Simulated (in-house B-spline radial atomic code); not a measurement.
# RPA and G0W0 on LC-wPBE: Ds IV (Ds3+)

Configuration [Rn] 5f14 6d5 7s2, highest spin, mean-field start LC-wPBE. Computed with a B-spline radial code for spherical atoms: all electrons, scalar-relativistic (spin-free one-electron X2C), finite nucleus, each spin shell either full or empty, empty states to l = 9 with an (l + 1/2)⁻⁴ tail; G0W0 by contour deformation at full frequency.

The configuration is carried over from the isoelectronic series.

Without the two-electron picture change, the correlation of inner shells comes somewhat too large for so heavy an element.

Command:
```bash
python run_gw.py task.json out
```
Settings (radii: box in bohr, nucleus in fm):
```
Z                        110
electrons                107
configuration            [Rn] 5f14 6d5 7s2
hamiltonian              x2c
method                   lc_wpbe
lmax                     9
rms_radius               6.05221
spin_polarised           True
box_radius               14.14
intervals                67
ion_configuration        [Rn] 5f14 6d5 7s1
```

Run time, properties included: 29 s on 1 thread of Arm Neoverse V1 (shared host).

Energies (hartree):

| term | value |
| --- | --- |
| mean-field total | -44775.46050 |
| Hartree-Fock functional on these orbitals | -44759.95607 |
| direct second order | -11.647 |
| second-order exchange | 2.801 |
| SOSEX correction | 2.6646 |

Question: What is the RPA correlation energy, and what remains with SOSEX?

Answer: RPA gives -10.336 hartree (-2.63 eV per electron); RPA + SOSEX gives -7.6712, and the second-order doubles -8.8461 hartree (no singles). RPA lacks exchange-type terms and so overcorrelates at short range.

Quasi-particle levels (eV):

```tsv
level	occupied	mean field	Σx - vxc	Σc	QP weight	G0W0
7s down	yes	-38.76	1.49	?	?	?
7s up	yes	-41.53	-0.07	-1.37	0.945	-42.97
6d up	yes	-44.87	-1.97	-0.13	0.856	-46.96
6d down	no	-31.94	3.76	-3.32	0.940	-31.49
```

G0W0 = mean field + (Σx - vxc) + Σc, with Σc (partial-wave tail included) taken at the quasi-particle energy. Only the outer levels were computed. Levels of low weight are left out.

Question: Where does G0W0 put 7s down?

Answer: At -39.69 eV, with Σc = -2.42 eV and a quasi-particle weight of 0.960.

Question: What does it cost to remove one electron (to [Rn] 5f14 6d5 7s1) by differences of total energies, each species on its own start (correlation terms add to the Hartree-Fock functional)?

Answer: LC-wPBE 39.17 eV, Hartree-Fock functional 36.94 eV, + RPA 39.38 eV, + RPA + SOSEX 38.98 eV, + second order 40.18 eV.
